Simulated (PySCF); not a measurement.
## Correlation energy of Hs⁹¹⁺ (hassium, charge +91)

[Ne] 3s2 3p5, 2P determinant. Calculation: PySCF 2.14, in an even-tempered Gaussian basis (16 s from 37 bohr⁻², ratio 2.5; 10 p from 48 bohr⁻², ratio 2.5; 4 d from 190 bohr⁻², ratio 2.7; 4 f from 280 bohr⁻², ratio 2.7); the non-relativistic Hamiltonian (point nucleus). Frozen: 1s2; 15 electrons correlated; the 17 highest virtual orbitals of each spin left out.

```tsv
level	correlation energy (mhartree)
CCSD	-613.31
(T)	-0.43
CCSD(T)	-613.74
```

Diagnostics: T1 = 0.00020, D1 = 0.0010, largest double amplitude 0.015.

Task: Is a single reference adequate?

Result: Yes, within this model without spin-orbit coupling: T1 lies below 0.03 and no double amplitude reaches 0.07.

At this charge a non-relativistic calculation is a model, useful for the Z dependence of the correlation energy.
